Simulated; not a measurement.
Task: Charge is removed step by step from the 3p level of V, starting from [Ar] 3d3 4s2. All-electron calculation, non-relativistic Kohn-Sham, BLYP, spin-unpolarised, spherical densities, point nucleus. Program: a radial shooting solver on a logarithmic mesh with Libxc functionals. At the starting occupation the eigenvalue is -43.678 eV. Estimate the energy to remove one whole electron from this level, the eigenvalue at the end, and how far E(n) bends from a straight line.

Result: Delta-SCF 50.621 eV; final eigenvalue -58.116 eV; the deviation from the straight line is -1.810 eV at 0.5 electron removed, the largest on the grid computed. Slater's transition state (half an electron removed) gives 50.484 eV. Integrating minus the eigenvalue over the occupation (Janak's theorem) gives 50.621 eV. The mean slope of the eigenvalue, de/dn, is 14.4 eV per electron.

Cost: 11 timed runs behind this took 0.05 to 0.06 s of wall time each (median 0.06 s), on one thread (processor not recorded).
